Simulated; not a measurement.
Reactions of CH$_{7}$ClOSi$_{2}$, SMILES `CO[SiH2][SiH2]Cl`.

Calculated with an electronic-structure code (gas phase, PBE0-D4/def2-TZVP geometries, no zero-point term in ΔE). CBS: MP2 limit from def2 TZ/QZ plus the TZ coupled-cluster correction, frozen cores. This one scheme is used for every species. Functionals use def2-TZVPP. Triplets are unrestricted, without spin–orbit coupling. For Br outer-core shells are correlated without core-valence functions, which leaves a few kJ/mol of doubt a bond. Scalar relativity is left out up to krypton. One conformer a species, not always the lowest.

```json
{"reaction": "`CO[SiH2][SiH2]Cl` + `NB(F)S` → `CO[SiH2][SiH2]N` + `FB(S)Cl`", "CCSD(T)/CBS(def2) (kJ/mol)": "?"}
{"reaction": "`CO[SiH2][SiH2]Cl` + H₂O → `O[SiH2][SiH2]Cl` + CH₃OH", "CCSD(T)/CBS(def2) (kJ/mol)": "5"}
{"reaction": "`CO[SiH2][SiH2]Cl` + `OB(F)Br` → `CO[SiH2]B(O)F` + `Cl[SiH2]Br`", "CCSD(T)/CBS(def2) (kJ/mol)": "-13"}
{"reaction": "`CO[SiH2][SiH2]Cl` + `[SiH3]S` → `CO[SiH2]S[SiH3]` + `[SiH3]Cl`", "CCSD(T)/CBS(def2) (kJ/mol)": "?"}
{"reaction": "`CO[SiH2][SiH2]Cl` + H–F → `F[SiH2][SiH2]Cl` + CH₃OH", "CCSD(T)/CBS(def2) (kJ/mol)": "-34"}
{"reaction": "`CO[SiH2][SiH2]Cl` + `N[SiH3]` → `[SiH3]N[SiH2][SiH2]Cl` + CH₃OH", "CCSD(T)/CBS(def2) (kJ/mol)": "29"}
{"reaction": "`CO[SiH2][SiH2]Cl` → `O[SiH]([SiH3])CCl`", "CCSD(T)/CBS(def2) (kJ/mol)": "?"}
{"reaction": "`CO[SiH2][SiH2]Cl` + NH₃ → `CO[SiH2][SiH2]N` + HCl", "CCSD(T)/CBS(def2) (kJ/mol)": "57"}
{"reaction": "`CO[SiH2][SiH2]Cl` + `N[SiH3]` → `[SiH3]N[SiH2]Cl` + `CO[SiH3]`", "CCSD(T)/CBS(def2) (kJ/mol)": "-81"}
{"reaction": "`CO[SiH2][SiH2]Cl` → `[CH2]` (triplet) + `O[SiH2][SiH2]Cl`", "CCSD(T)/CBS(def2) (kJ/mol)": "380"}
```

(1) Fill in the missing values. (Best estimate.)

Largest T1 diagnostic: 0.013, for `CO[SiH2]B(O)F`.

Results:

(1) The program gave: `CO[SiH2][SiH2]Cl` + `NB(F)S` → `CO[SiH2][SiH2]N` + `FB(S)Cl`: +83.5 kJ/mol; `CO[SiH2][SiH2]Cl` + `[SiH3]S` → `CO[SiH2]S[SiH3]` + `[SiH3]Cl`: -84.8 kJ/mol; `CO[SiH2][SiH2]Cl` → `O[SiH]([SiH3])CCl`: +59.9 kJ/mol.

Wall times of runs on species here (2 to 14 atoms): PBE0-D4/def2-TZVPP single point (23 runs), 0.15 to 10 s each on 2 to 4 threads; CCSD(T)/def2-TZVPP single point (23 runs), 0.25 s to 10 min each on 2 to 4 threads, plus one NVIDIA H100 GPU for 2 of the runs; PBE0-D4/def2-TZVP relaxation (23 runs), 0.65 s to 1.7 min each on 2 to 4 threads; PBE0-D4/def2-TZVP vibrational analysis (18 runs), 0.8 s to 4 min each on 2 to 4 threads. They ran on various AMD EPYC, Arm Neoverse and Intel Xeon processors (where recorded). Some hosts and some GPUs were shared, and the program was a development build.
